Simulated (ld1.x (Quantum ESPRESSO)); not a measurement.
## gold ultrasoft: all-electron and pseudo phase curves

```json
{
  "Element": "gold (Au)",
  "Generator": "ld1.x (Quantum ESPRESSO) 7.5",
  "Type": "ultrasoft",
  "Functional": "PBE",
  "Relativity": "scalar-relativistic",
  "Frozen core": "[Xe] 4f14",
  "Valence charge": "11",
  "Reference configuration": "5d9 6s0 6p0 (charge +2)",
  "Partial waves": "6s (bound, empty): rcut 2.00, rcutus 2.40 bohr; 6s channel at -1.25 Ry: rcut 2.00, rcutus 2.40 bohr; 6p (bound, empty): rcut 1.90, rcutus 2.40 bohr; 6p channel at -0.5 Ry: rcut 1.90, rcutus 2.40 bohr; 5d (bound): rcut 1.45, rcutus 2.00 bohr; 5d channel at -1.6 Ry: rcut 1.45, rcutus 2.00 bohr",
  "Local potential": "all-electron potential smoothed inside 2.35 bohr (lloc = -1)",
  "Core correction": "a·sin(br)/r model core inside 1.85 bohr",
  "Augmentation charge": "built from norm-conserving waves at rcut, not smoothed further"
}
```

The phase is arctan(r·u′/u) with u = r·R(r), unwrapped; energies in Ry, scanned from -4 to 5 Ry. A pole is an energy at which the radial function vanishes at the test radius. The pseudo phase is shifted by a multiple of π to meet the all-electron one at the reference energy, and phase errors are pseudo minus all-electron; the curves can meet again beyond the range given. Levels narrower than the energy grid can be missing from the lists of poles.

```tsv
channel	radius (bohr)	reference energy (Ry)	poles, all-electron	poles, pseudo	unbroken range about the reference energy with phases within 0.05 rad	phase error 1 Ry above the reference energy (rad)
s	2.58	-1.67	0.13	0.14, 2.19	below 2.0	+0.000
p	2.58	-1.07	1.90	0.32, 2.16	below 0.3	-0.004
d	2.58	-2.01	-1.71, 4.85	-1.71, 4.89	the whole range	-0.000
```

Phases in the p channel:

```
E (Ry)  all-electron  pseudo
 -4.00         1.323   1.319
 -3.52         1.292   1.290
 -3.04         1.250   1.249
 -2.56         1.188   1.187
 -2.08         1.082   1.082
 -1.60         0.869   0.869
 -1.12         0.332   0.332
 -0.64        -0.619  -0.619
 -0.16        -1.133  -1.136
  0.32        -1.340  -1.541
  0.80        -1.446  -4.569
  1.28        -1.512  -4.637
  1.76        -1.559  -4.683
  2.24        -1.597  -4.718
  2.72        -1.631  -4.747
  3.20        -1.664  -4.773
  3.68        -1.700  -4.798
  4.16        -1.744  -4.824
  4.64        -1.803  -4.853
```

Timing: the calculation behind this took 1.1 s on one thread (processor not recorded).
